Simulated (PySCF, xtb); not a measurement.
C4H10N, SMILES [NH]C(C)(C)C, multiplicity 2. Other conformers were not sampled.

Harmonic wavenumbers (cm⁻¹) from GFN2-xTB run with xtb at its own minimum, in rising order: 131, 159, 223, 236, 302, 329, 404, 427, 457, 782, 917, 940, 954, 982, 1002, 1017, 1103, 1144, 1262, 1275, 1363, 1385, 1407, 1461, 1477, 1480, 1489, 1496, 1504, 3016, 3025, 3028, 3031, 3037, 3040, 3043, 3058, 3063, 3346.

Q: What does B3LYP-D3(BJ)/def2-SVP (PySCF 2.14.0) give at its own minimum? (The exact figures need the calculation; the answer reports its results.)

A: 203, 237, 268, 269, 336, 346, 418, 447, 462, 751, 921, 922, 933, 952, 1004, 1021, 1141, 1204, 1236, 1341, 1370, 1385, 1406, 1445, 1456, 1456, 1469, 1475, 1490, 3023, 3025, 3035, 3106, 3110, 3118, 3119, 3123, 3125, 3354. Paired by order, the mean absolute difference is 31 cm⁻¹ and the zero-point energies are 82.6 and 83.6 kcal/mol.
